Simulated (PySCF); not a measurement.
In(Cl)2(Me)(OH2) (CH5Cl2InO), SMILES O.[Cl][In]([CH3])[Cl] (of its parts, which are bonded in the computed structure), neutral, multiplicity 1.

Coordinates come from a B3LYP-D3(BJ)/def2-SVP optimisation. The structure was generated by enumeration; whether it is a known compound was not checked. The def2 effective core potentials stand for the cores of In; spin–orbit coupling is left out.

Two levels are set side by side: PBE/def2-TZVP (PySCF) and ωB97X/def2-TZVP (PySCF). Same geometry, gas phase. Differences are taken from unrounded values.

| quantity | PBE |
|---|---|
| orbital gap (eV) | 4.83 |
| highest occupied level (eV) | -7.02 |
| lowest empty level (eV) | -2.20 |
| dipole moment (D) | 2.94 |
| mean polarisability (bohr³) | 84.2 |

Task: These are the PBE values. What does ωB97X give? (An estimate is asked for; the answer gives what the named calculation found.)

Result: 
```tsv
quantity	ωB97X	PBE minus ωB97X
orbital gap (eV)	11.29	-6.47
highest occupied level (eV)	-10.63	3.61
lowest empty level (eV)	0.66	-2.86
dipole moment (D)	3.03	-0.09
mean polarisability (bohr³)	78.5	5.7
```

Without exact exchange PBE keeps part of each electron's self-repulsion, which lifts occupied levels and narrows the gap. Loosely held outer electrons make PBE densities more polarisable. Differences between two approximate levels are no errors against the true value.

Rough cost on one machine, each run with all the roots and properties that it gave: ωB97X against PBE within a factor of 2.
